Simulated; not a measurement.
Neutral roentgenium, configuration [Hg] 5f14 6p5 6d10 7s1 7p1 (a chosen configuration; the ground configuration is not known).

Calculated with a radial shooting solver on a logarithmic mesh with Libxc functionals: Dirac Kohn-Sham, HCTH/407, spin-unpolarised, spherical densities, point nucleus; open shells fill j = l - 1/2 first.

Energy parts (hartree):
| part | energy |
|---|---|
| total | -46364.7484 |
| kinetic | 67044.3515 |
| electron-nucleus | -129260.2535 |
| Hartree | 16564.5906 |
| exchange-correlation | -713.4371 |

Orbitals (lengths in bohr, moments of r in powers of bohr; r(max) is where P^2 peaks):
| orbital | occ. | eigenvalue (hartree) | <1/r> | r(max) |
|---|---|---|---|---|
| 1s1/2 | 2 | -6913.215 | 187.4 | 0.005329 |
| 2s1/2 | 2 | -1399.403 | 49.93 | 0.03500 |
| 2p1/2 | 2 | -1354.836 | 49.50 | 0.02306 |
| 2p3/2 | 4 | -974.3954 | 28.44 | 0.03495 |
| 3s1/2 | 2 | -373.7070 | 17.40 | 0.1009 |
| 3p1/2 | 2 | -354.0369 | 17.19 | 0.09211 |
| 3p3/2 | 4 | -262.1618 | 11.58 | 0.1152 |
| 3d3/2 | 4 | -234.5720 | 11.48 | 0.08708 |
| 3d5/2 | 6 | -218.7724 | 10.64 | 0.09273 |
| 4s1/2 | 2 | -106.0964 | 7.366 | 0.2236 |
| 4p1/2 | 2 | -96.89744 | 7.215 | 0.2185 |
| 4p3/2 | 4 | -70.79848 | 5.304 | 0.2608 |
| 4d3/2 | 4 | -57.42029 | 5.139 | 0.2468 |
| 4d5/2 | 6 | -53.18662 | 4.840 | 0.2576 |
| 4f5/2 | 6 | -35.59402 | 4.627 | 0.2107 |
| 4f7/2 | 8 | -34.35195 | 4.515 | 0.2153 |
| 5s1/2 | 2 | -27.23299 | 3.385 | 0.4461 |
| 5p1/2 | 2 | -23.22656 | 3.257 | 0.4516 |
| 5p3/2 | 4 | -15.80407 | 2.517 | 0.5317 |
| 5d3/2 | 4 | -10.23427 | 2.313 | 0.5502 |
| 5d5/2 | 6 | -9.18326 | 2.190 | 0.5729 |
| 6s1/2 | 2 | -4.85000 | 1.492 | 0.8882 |
| 6p1/2 | 2 | -3.44617 | 1.370 | 0.9368 |
| 5f5/2 | 6 | -2.64174 | 1.810 | 0.6197 |
| 5f7/2 | 8 | -2.42502 | 1.763 | 0.6323 |
| 6p3/2 | 3 | -1.93282 | 1.050 | 1.133 |
| 6d3/2 | 4 | -0.42005 | 0.7770 | 1.371 |
| 7s1/2 | 1 | -0.37966 | 0.5278 | 2.083 |
| 6d5/2 | 6 | -0.30722 | 0.7135 | 1.457 |
| 7p1/2 | 1 | -0.12866 | 0.3873 | 2.535 |
| 7p3/2 | 0 | -0.04890 | 0.2485 | 4.045 |

The highest occupied level is 7p1/2 at -3.501 eV. Summed over all electrons, <r^2> = 83.94 bohr^2, which gives a Langevin (diamagnetic) susceptibility term of -66.5 x 10^-6 cm^3/mol.

The run behind this took 0.23 s of wall time on one thread (processor not recorded).
